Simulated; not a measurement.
The numbers below are computed, except where a source is named.
The lawrencium ion Lr43+, 60 electrons, occupied as [Kr] 4d10 4f14.

Code: a radial shooting solver on a logarithmic mesh with Libxc functionals. Model: scalar-relativistic Kohn-Sham, exchange-only LDA, spin-polarised, spherical densities, point nucleus.

Energy parts (eV):
| part | energy |
|---|---|
| total | -993596.89 |
| kinetic | 1250508.27 |
| electron-nucleus | -2489174.20 |
| Hartree | 258448.10 |
| exchange | -13379.07 |

Orbitals (lengths in bohr, moments of r in powers of bohr; <r^-3> diverges for s and p1/2; r(max) is where P^2 peaks):
orbital  occ.  eigenvalue (eV)      <r>  <1/r>    r(max)  <r^-3>
1s          2        -155864.1  0.01138  154.7  0.006458       -
2s          2        -31780.70  0.04777  36.46   0.04003       -
2p          6        -25424.28  0.04632  28.00   0.03566   78300
3s          2        -9441.605   0.1236  13.25    0.1144       -
3p          6        -7720.239   0.1308  10.93    0.1204   19990
3d         10        -6508.428   0.1197  9.985   0.09892    1972
4s          2        -3629.579   0.2622  5.876    0.2521       -
4p          6        -3060.402   0.2864  4.990    0.2749    5789
4d         10        -2592.705   0.2927  4.528    0.2758   540.5
4f         14        -2138.265   0.2764  4.215    0.2320   128.9
5s          0        -1853.810   0.4861  3.036    0.4865       -
5p          0        -1631.111   0.5296  2.678    0.5333    2127

The highest occupied level is 4f at -2138.3 eV. Summed over all electrons, <r^2> = 3.263 bohr^2, which gives a Langevin (diamagnetic) susceptibility term of -2.58 x 10^-6 cm^3/mol. For comparison, the ionisation energy in NIST's Atomic Spectra Database is 2010 eV (theoretical). In exact Kohn-Sham theory the highest level is minus the ionisation energy, but local and semilocal functionals leave it too shallow, through self-interaction and a potential that decays too fast; potentials with the right tail come closer.

Beside tabulated values, note that scalar-relativistic runs lack spin-orbit coupling.

Time and hardware: the calculation behind this needed 0.25 s (wall time) on one thread (processor not recorded).
